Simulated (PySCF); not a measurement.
## Fr⁷²⁺: ionisation energy

Fr⁷²⁺ [Ne] 3s2 3p3 (4S) → Fr⁷³⁺ [Ne] 3s2 3p2 (3P), as a difference of total energies. Computed with PySCF 2.14 in an even-tempered Gaussian basis (17 s from 24 bohr⁻², ratio 2.5; 12 p from 31 bohr⁻², ratio 2.5; 4 d from 120 bohr⁻², ratio 2.7; 4 f from 180 bohr⁻², ratio 2.7), with the spin-free X2C one-electron Hamiltonian (Gaussian nucleus). Correlated levels: outer shells: 1s2 frozen; virtual orbitals above 40 to 60 times the deepest correlated orbital energy dropped. The calculations carry no spin-orbit coupling.

```csv
method,ionisation energy (eV)
UHF,9216.7
LDA,9215.4
PBE,9217.0
PBE0,9217.3
r2SCAN,9219.0
BLYP,9217.7
revPBE,9217.0
MP2 (outer shells),9217.5
SCS-MP2 (outer shells),9217.2
```

Spin-orbit coupling is strong in these open shells (close to jj coupling). The scalar numbers leave it out and a first-order estimate fails, so it can dominate the gap to the real levels.

The ground level that NIST lists for one species does not belong to the high-spin term computed here, so part of any gap is the choice of state.

Breit and QED terms and the two-electron picture change are absent.

For comparison: 8950 ± 70 eV (theoretical estimate listed by NIST; NIST Atomic Spectra Database, ionization energies).
